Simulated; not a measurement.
The gradient vanishes at this geometry of [SiH5]+.

```xyz
6

Si     0.0000     0.3094     0.3032
H      0.0000    -0.1400     1.7221
H      1.1072    -0.6118    -0.4323
H      0.0000     1.5935    -0.4497
H     -1.1072    -0.6118    -0.4323
H      0.0000    -0.9609    -0.7111
```
Charge +1, spin multiplicity 1.

**Question.** Is this stationary point a minimum or a saddle point for PBE/6-31G, restricted? Give the evidence from the Hessian.

**Answer.** First-order saddle, 1587i cm⁻¹. Harmonic wavenumbers (cm⁻¹): 1587i, 711, 714, 754, 887, 1103 (the lowest ones). The lowest imaginary mode moves mainly H6, H3, H5. Stepping along it and relaxing lowers the energy by 1.16 eV: it ends as a unit of H3Si + H2 held by a long Si1···H6 bond of 2.00 Å (total charge +1); an H2 unit (H5–H6 0.78 Å) sits side-on at Si1, and the point group is then Cs (minimum). At the end point: Which piece holds the charge is not read from the run.
